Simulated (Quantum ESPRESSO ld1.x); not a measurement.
Results of a calculation; reference values are marked as such.
Pa I, configuration [Rn] 5f2 6d0.5 7s2 7d0.5 (fractional occupations, a model configuration). Code: ld1.x of Quantum ESPRESSO 7.5. Model: Dirac Kohn-Sham, LDA (Slater exchange, Perdew-Wang correlation), spin-unpolarised, spherical densities, point nucleus; open shells are shared between the two j in proportion to 2j + 1.

Unscreened Slater integrals over Kohn-Sham orbitals (eV). Large and small components are both included.

integral,value
"F0(7d5/2,7d5/2)",1.6097
"F2(7d5/2,7d5/2)",0.87879
"F4(7d5/2,7d5/2)",0.58534
"F0(7d5/2,7d3/2)",1.6265
"F2(7d5/2,7d3/2)",0.88280
"G2(7d5/2,7d3/2)",0.88217
"G4(7d5/2,7d3/2)",0.58621
"F0(7d5/2,6d5/2)",2.0640
"F2(7d5/2,6d5/2)",0.22995
"F4(7d5/2,6d5/2)",0.076655
"G0(7d5/2,6d5/2)",0.044873
"G2(7d5/2,6d5/2)",0.052704
"G4(7d5/2,6d5/2)",0.041168
"F0(7d5/2,5f7/2)",2.0991
"F2(7d5/2,5f7/2)",0.10706
"F4(7d5/2,5f7/2)",0.038395
"G1(7d5/2,5f7/2)",0.036926
"G3(7d5/2,5f7/2)",0.029835
"G5(7d5/2,5f7/2)",0.022863
"F0(7d3/2,7d3/2)",1.6443
"F2(7d3/2,7d3/2)",0.88831
"F0(7d3/2,6d5/2)",2.1166
"F2(7d3/2,6d5/2)",0.24542
"G2(7d3/2,6d5/2)",0.052735
"G4(7d3/2,6d5/2)",0.041774
"F0(7d3/2,5f7/2)",2.1530
"F2(7d3/2,5f7/2)",0.11290
"G3(7d3/2,5f7/2)",0.030896
"G5(7d3/2,5f7/2)",0.023729
"F0(6d5/2,6d5/2)",7.7674
"F2(6d5/2,6d5/2)",4.0216
"F4(6d5/2,6d5/2)",2.6409
"F0(6d5/2,5f7/2)",9.5468
"F2(6d5/2,5f7/2)",3.3178
"F4(6d5/2,5f7/2)",1.8329
"G1(6d5/2,5f7/2)",2.4378
"G3(6d5/2,5f7/2)",1.6851
"G5(6d5/2,5f7/2)",1.2311
"F0(5f7/2,5f7/2)",15.565
"F2(5f7/2,5f7/2)",7.4720
"F4(5f7/2,5f7/2)",4.7832
"F6(5f7/2,5f7/2)",3.4768

Run time: the run behind this took 1.6 s of wall time on one thread (processor not recorded).
